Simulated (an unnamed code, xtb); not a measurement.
**Ligand exchange: CH3NO + C3H9BO → CH2O2 + C3H10BN**

Species: CH3NO (formamide) `NC=O`, singlet; C3H9BO `CC(C)BO`, singlet; CH2O2 (formic acid) `O=CO`, singlet; C3H10BN `CC(C)BN`, singlet. The partners trade NH2 for OH: C–NH2 and B–OH bonds give way to C–OH and B–NH2.

Shapes, held fixed at every level: PBE0-D4/def2-TZVP. Flexible molecules stand in one conformer, not always the lowest. Programs: unnamed code, xtb 6.7.1. The zero-point and thermal change to 298 K, harmonic and unscaled (PBE0-D4/def2-TZVP), is +1.4 kJ/mol.

Task: Estimate ΔH(298 K) of this reaction.

Result: The highest level, CCSD(T)/CBS estimate, gives ΔH(298 K) = +7.4 kJ/mol; the levels span +6.2 to +30.1. The column of differences is taken from that level and isn't an error. No measured value is set beside it here. The CBS estimate extrapolates MP2 from def2-TZVPP and def2-QZVPP and adds CCSD(T) − MP2 in the triple-zeta set, cores frozen.

```json
{"level": "GFN2-xTB", "kind": "semi-empirical", "ΔH(298 K) (kJ/mol)": "+30.1", "less CCSD(T)/CBS estimate": "+22.7"}
{"level": "HF/def2-SVP", "kind": "Hartree–Fock", "ΔH(298 K) (kJ/mol)": "+12.2", "less CCSD(T)/CBS estimate": "+4.8"}
{"level": "HF/def2-TZVPP", "kind": "Hartree–Fock", "ΔH(298 K) (kJ/mol)": "+11.7", "less CCSD(T)/CBS estimate": "+4.3"}
{"level": "PBE-D4/def2-TZVPP", "kind": "GGA", "ΔH(298 K) (kJ/mol)": "+7.7", "less CCSD(T)/CBS estimate": "+0.3"}
{"level": "r2SCAN-D4/def2-TZVPP", "kind": "meta-GGA", "ΔH(298 K) (kJ/mol)": "+9.3", "less CCSD(T)/CBS estimate": "+1.9"}
{"level": "r2SCAN0-D4/def2-TZVPP", "kind": "global hybrid", "ΔH(298 K) (kJ/mol)": "+9.5", "less CCSD(T)/CBS estimate": "+2.1"}
{"level": "B2PLYP/def2-TZVPP", "kind": "double hybrid", "ΔH(298 K) (kJ/mol)": "+9.2", "less CCSD(T)/CBS estimate": "+1.8"}
{"level": "MP2/def2-SVP", "kind": "perturbation theory", "ΔH(298 K) (kJ/mol)": "+6.2", "less CCSD(T)/CBS estimate": "-1.2"}
{"level": "CCSD(T)/CBS estimate", "kind": "coupled cluster or CI", "ΔH(298 K) (kJ/mol)": "+7.4", "less CCSD(T)/CBS estimate": "0.0"}
```

Time and hardware: wall time on various AMD EPYC, Arm Neoverse and Intel Xeon processors: r2SCAN-D4/def2-TZVPP single point in the unnamed code (4 runs, 5 to 15 atoms), 0.55 to 6 s each on 2 to 4 threads; CCSD(T)/def2-SVP single point in the unnamed code (4 runs, 5 to 15 atoms), 0.25 to 9 s each on 2 to 4 threads; CCSD(T)/def2-TZVPP single point in the unnamed code (4 runs, 5 to 15 atoms), 1.8 s to 14 min each on 2 to 4 threads. The hosts were shared, so the times are rough. The unnamed code was a development build.
